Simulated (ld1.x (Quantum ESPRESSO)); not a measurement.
**LDA (PZ) TM dataset for silver, scalar-relativistic all-electron reference.**

- Element: silver
- Generator: ld1.x (Quantum ESPRESSO) 7.5
- Type: norm-conserving Troullier–Martins (Kleinman–Bylander form)
- Functional: LDA (PZ)
- Relativity: scalar-relativistic
- Frozen core: [Kr]
- Valence charge: 11
- Reference configuration: 4d10 5s1 5p0
- Partial waves: 5s (bound): rc 2.60 bohr; 5p (bound, empty): rc 3.50 bohr; 4d (bound): rc 1.70 bohr; 4f channel at 0.4 Ry: rc 3.65 bohr
- Local potential: all-electron potential smoothed inside 2.30 bohr (lloc = -1)
- Core correction: a·sin(br)/r model core inside 1.55 bohr

All-electron outer shells of the reference configuration (LDA (PZ), scalar-relativistic, ld1.x):

```
shell  level (eV)  outermost node (bohr)  outermost maximum (bohr)
   4s      -95.08                   0.44                      0.82
   4p      -58.67                   0.44                      0.87
   4d       -7.66                   0.43                      1.04
   5s       -4.72                   1.11                      2.49
   5p       -0.85                   1.25                      3.67
```

**Question.** Does the generator finish with these settings?

**Answer.** Yes, a potential is produced and its reference levels are reproduced.

**Question.** Estimate the cutoffs (Ry, on a coarse ladder) from which the occupation-weighted sum of valence levels, in a spherical-Bessel basis at the reference potential, stays within 10 and 1 mRy of its value at 400 Ry.

**Answer.** 70 Ry and 100 Ry.

**Question.** Does the potential have ghost states?

**Answer.** No extra level below or beside the all-electron valence levels (s, p, d, f tested). The logarithmic derivative shows an extra or strongly shifted pseudo pole above the reference energy (s near 1.10 Ry).

**Question.** Which valence shell sets the plane-wave cutoff?

**Answer.** 4d: its level needs 70 Ry to come within 1 mRy, against 18 Ry for 5s.

**Question.** Tests: 4d10 5s0 5p0; 4d9 5s0 5p0; 4d8 5s0 5p0; 4d10 5s0 5p1; 4d7 5s0 5p0; 4d9 5s2 5p0; 4d9 5s1 5p1. Which has the largest error in its energy relative to the reference configuration, and how large is it?

**Answer.** 4d7 5s0 5p0, with -1081 meV (all-electron minus pseudo) on +118.85 eV.

Cost: the run behind this took 2.3 s of wall time on one thread (processor not recorded).
